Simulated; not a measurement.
**Gd(CH3)3 in a box, plane waves**

DFT PBE, spin-orbit coupling, plane waves, PAW, molecule in a box. The geometry was relaxed with Gaussian bases (BP86; Gd lcecp-1-SVP with ECP53, C def2-SVP, H def2-SVP).

```yaml
crystal:
  lattice:
    - [14.11, 0.0, 0.0]
    - [0.0, 14.43, 0.0]
    - [0.0, 0.0, 10.88]
  atoms:
    - { symbol: Gd, position: [0.46942736, 0.50380735, 0.58617371], spin: 7.0, spin_axis: [0.0, 0.0, 1.0] }
    - { symbol: C, position: [0.62389936, 0.50353084, 0.49602298] }
    - { symbol: H, position: [0.62535932, 0.54954123, 0.41360294] }
    - { symbol: H, position: [0.68142027, 0.52868191, 0.55825827] }
    - { symbol: H, position: [0.64509213, 0.43304505, 0.46411857] }
    - { symbol: C, position: [0.39243657, 0.63475606, 0.49602298] }
    - { symbol: H, position: [0.35095677, 0.61298753, 0.41360294] }
    - { symbol: H, position: [0.34140043, 0.67089051, 0.55825827] }
    - { symbol: H, position: [0.44426719, 0.68794525, 0.46411857] }
    - { symbol: C, position: [0.39194614, 0.37313583, 0.49602298] }
    - { symbol: H, position: [0.43196598, 0.34889397, 0.41360294] }
    - { symbol: H, position: [0.38546067, 0.31185031, 0.55825827] }
    - { symbol: H, position: [0.31892275, 0.39043243, 0.46411857] }
basis:
  ecutwfc: 420
  ecutrho_ratio: 4
kpoints:
  mp_grid: { grid: [1, 1, 1] }
hamiltonian:
  xc: pbe
scf:
  occupations: { method: gaussian, width: 0.01 }
output:
  forces: true
  eigenvalues: true
  populations: true
  hubbard: { sites: [{ species: Gd, l: f }] }
  write_density: true
  write_potential: true
  elf: true
  volumetric_format: npy
magnetization:
  noncollinear: true
  spin_orbit: true
```

Command:
```sh
dft run input.yaml --threads 2 --pin off --max-ram 5120MiB --backend cpu --events-out ev --progress --plain --runs-dir out
```
It took 2.1 min on 2 threads of Arm Neoverse V1 (shared host), peak memory 3.5 GiB.

How does the SCF go?


```
SCF iter   1: F=—  HF=-10249.290264 eV  |F-HF|=—  |Δ(HF+E_count)|=         —  Δρ=6.36e-2
preconditioner: auto → Resta (q_TF=auto, 1.392 Å⁻¹)  ε∞=1.2  [insulator: Δε(μ)=2.588 eV  Ē_g=9.002 eV  σ=0.010 eV  W_gap=1.00  n_s
spin=Noncollinear: Resta preconditioning applied to the charge; magnetization (m_x, m_y, m_z) channels mix plain (no charge-respon
SCF iter   2: F=—  HF=-10233.776998 eV  |F-HF|=—  |Δ(HF+E_count)|=    1.55e1  Δρ=1.48e-2
SCF iter   3: F=—  HF=-10236.268740 eV  |F-HF|=—  |Δ(HF+E_count)|=    2.49e0  Δρ=1.10e-2
...
SCF iter  17: F=—  HF=-10238.526602 eV  |F-HF|=—  |Δ(HF+E_count)|=   1.63e-4  Δρ=6.42e-5
SCF iter  18: F=—  HF=-10238.526543 eV  |F-HF|=—  |Δ(HF+E_count)|=   5.92e-5  Δρ=2.01e-5
SCF iter  19: F=—  HF=-10238.526430 eV  |F-HF|=—  |Δ(HF+E_count)|=   1.13e-4  Δρ=7.57e-6
SCF iter  20: F=—  HF=-10238.526430 eV  |F-HF|=—  |Δ(HF+E_count)|=   1.49e-7  Δρ=3.92e-6
SCF iter  21: F=-10238.526430 eV  HF=-10238.526430 eV  |F-HF|=1.77e-8  |Δ(HF+E_count)|=   3.72e-8  Δρ=1.23e-6
```

Which levels lie next to the highest filled one (eV, counted from it)?

Filled: -3.32, -3.13, -2.99, -2.80, -0.56, -0.55, -0.18, -0.13, -0.07, 0.00. Empty: 1.76, 1.79, 1.80, 1.87, 2.00, 2.17, 2.34, 2.60.

How is the f shell of Gd1 filled?

Natural occupations, full = 1; spinor: 0.00, 0.00, 0.00, 0.00, 0.03, 0.04, 0.04, 1.00, 1.00, 1.00, 1.00, 1.00, 1.00, 1.00; in all 7.12 e. Spin moment (0.00, 0.00, 6.83) μB, orbital moment (0.00, 0.00, 0.06) μB.

What forces are left at this geometry, relaxed with Gaussian bases (eV/Å)?


```
Gd   0.00  0.00 -0.35
C    0.15  0.01 -0.09
H   -0.02 -0.20  0.28
H   -0.28 -0.12 -0.20
H   -0.10  0.31  0.12
C   -0.08  0.13 -0.09
H    0.18  0.08  0.28
H    0.24 -0.19 -0.20
H   -0.22 -0.25  0.12
C   -0.07 -0.13 -0.09
H   -0.16  0.12  0.28
H    0.04  0.30 -0.20
H    0.32 -0.06  0.12
```

The open shells may stand above their lowest state.

The forces come from the other functional as well as from the basis.

A frequency check found unstable modes (3, the lowest at -53 cm⁻¹), so the relaxed geometry is probably a saddle point. An lcecp potential fixes the number of 4f electrons, so in runs with it no electron can move into or out of that shell.
